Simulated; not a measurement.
Values are calculated unless marked as measured or tabulated.
La III, 55 electrons, occupied as [Xe] 6p1 (not the ground configuration). Code: a radial shooting solver on a logarithmic mesh with Libxc functionals. Model: scalar-relativistic Kohn-Sham, TASK exchange with Perdew-Wang LDA correlation, spin-polarised, spherical densities, finite nucleus; open shells are filled with parallel spins first (spin-orbit coupling, left out, can overturn this in heavy ions); meta-GGA in the generalised Kohn-Sham scheme; Fermi nuclear charge, rms radius 4.855 fm.

Radial electron density D(r) = 4 pi r^2 rho(r):

r (bohr)  D(r) (e/bohr)   spin D(r)
0.001026          2.703  0.00000596
0.001402          4.567   0.0000102
0.0019            7.499   0.0000169
0.002595          12.21   0.0000281
0.003517          19.10   0.0000457
0.004767          28.78   0.0000742
0.006512          41.60    0.000124
0.008826          55.62    0.000214
0.01206           68.33    0.000403
0.01634           74.62    0.000805
0.02232           72.31     0.00168
0.03026           66.35     0.00322
0.04133           68.96     0.00529
0.05602           85.32     0.00623
0.07592           98.02     0.00384
0.1037            86.36   -0.000226
0.1406            71.48     0.00307
0.192             81.19      0.0124
0.2603            76.88     0.00655
0.3556            40.69     0.00171
0.4819            30.19      0.0254
0.6583            33.81      0.0132
0.8922            19.35     0.00434
1.209             9.456      0.0718
1.652             6.823      0.0530
2.239             2.950    -0.00816
3.058            0.5885       0.112
4.145            0.3514       0.325
5.663            0.2007       0.200
7.675           0.02844      0.0284
10.48         0.0007867    0.000787

D(r) has 4 maxima, at r = 0.0176, 0.0771, 0.218, 0.608 bohr, and minima at 0.0338, 0.144, 0.445 bohr, inside which lie 1.97, 11.15, 28.87 electrons.

Timing: the calculation behind this needed 0.31 s (wall time) on one thread of Intel Xeon Platinum 8375C. The host was shared with other jobs, which can slow a run.
